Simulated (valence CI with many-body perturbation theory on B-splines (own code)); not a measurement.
**Hyperfine factors and g values of Md LX**

Calculated by valence CI with perturbative core correlation (CI+MBPT): six valence electrons over a frozen Dirac-Fock core [Kr], radial functions for each j: 7 s, 7 p, 8 d, 6 f, 4 g, 1 h, with the one-electron correlation potential Σ1 (screened to all orders), the two-electron term Σ2, the three-electron term Σ3, Breit, model QED; selected single and double excitations, second order for the rest, scaled by the run's own slope (own B-spline code, finite nucleus).

No measured spectrum was set against this ion. As an estimate, large intervals hold to a few tenths of a per cent, small ones and those within an open d or f shell to about a per cent. Among the levels kept, up to 680 cm⁻¹ of a level comes from second order outside the variational space, and about a tenth of that is noise between levels of different J, which matters for small intervals. The list stops below the first excitations out of the core. Only levels of the ground parity were solved; by the run's estimate the other parity begins above the list, which can be wrong where configurations are misplaced.

A/g_I is the dipole constant over the nuclear g factor μ/I (μ in nuclear magnetons, uniformly magnetised nucleus), B/Q the quadrupole constant per barn. Both hold the static response of the core; the bare values leave it out. Large factors of s and p1/2 electrons are usually good to 5 to 10 %; those of open d and f shells near neutrality can be off by tens of per cent, and small factors of p3/2, d and f electrons come from cancelling terms and can be off by a factor of two or in sign, in half-filled shells by more. B is blank for J = 1/2, where it vanishes, and for nearly pure S terms. Energies count from the lowest level. Levels with J = 0 are left out.

Levels are named by their leading jj configuration (3d3/2^4 stands for four electrons in 3d with j = 3/2), which in mixed levels can hold well under half, so a name can repeat and another be missing. Letters in brackets count levels of one name in rising energy.

```
                    Level  E (cm⁻¹)      g  A/g_I (MHz)  A/g_I bare  B/Q (MHz/b)  B/Q bare
    (4d3/2^4 4d5/2^2) J=4         0  1.212        32700       34400        62900     60300
    (4d3/2^4 4d5/2^2) J=2     37732  1.225        32200       34100       -41500    -39800
(4d3/2^3 4d5/2^3) J=3 [a]    703780  1.309        18500       21000        -4960     -5120
(4d3/2^3 4d5/2^3) J=4 [a]    706610  1.187        33900       35300        63400     61600
(4d3/2^3 4d5/2^3) J=1 [a]    727780  1.209        36500       38300       -21600    -20400
    (4d3/2^3 4d5/2^3) J=5    747520  1.129        43000       44000        37400     36300
    (4d3/2^3 4d5/2^3) J=6    750570  1.095        49100       49800       -74500    -72400
(4d3/2^3 4d5/2^3) J=2 [a]    780190  1.008        59900       59900       -44900    -43000
(4d3/2^3 4d5/2^3) J=3 [b]    789000  1.069        52500       53000         1160       520
(4d3/2^3 4d5/2^3) J=1 [b]    855200  1.287        14600       16700        46800     45000
(4d3/2^3 4d5/2^3) J=4 [b]    858750  1.051        55300       55700       -66500    -64500
(4d3/2^3 4d5/2^3) J=3 [c]    863030  1.056        54800       55300       -76800    -73800
(4d3/2^3 4d5/2^3) J=2 [b]    863860  1.118        44800       45800        95200     91900
(4d3/2^2 4d5/2^4) J=2 [a]   1433900  1.417          382        3590       -23200    -22400
(4d3/2^2 4d5/2^4) J=4 [a]   1463600  1.108        45500       46300        22800     22600
(4d3/2^2 4d5/2^4) J=3 [a]   1473900  1.201        31400       33000       -19100    -18400
    (4d3/2^2 4d5/2^4) J=5   1486800  1.086        50200       50900       -46500    -44600
    (4d3/2^2 4d5/2^4) J=6   1504900  1.052        54700       55100       -63800    -61200
(4d3/2^2 4d5/2^4) J=3 [b]   1518100  0.993        62500       62500        -2380     -2260
    (4d3/2^2 4d5/2^4) J=1   1519600  0.977        65100       65000       -19100    -18300
(4d3/2^2 4d5/2^4) J=4 [b]   1536300  1.038        57800       58200         1890      1470
(4d3/2^2 4d5/2^4) J=2 [b]   1541200  1.049        55500       55900       -44300    -42900
(4d3/2^2 4d5/2^4) J=2 [c]   1598800  0.911        74900       74200         7300      7250
(4d3/2^2 4d5/2^4) J=4 [c]   1622500  1.155        38600       39800       -79900    -77000
(4d3/2^2 4d5/2^4) J=2 [d]   1698000  1.035        56400       56700        65800     63500
```

Cost: the run behind this needed 18 min of wall time on one thread of Intel Xeon at 2.3 GHz. The host was shared with other jobs, which can slow a run.
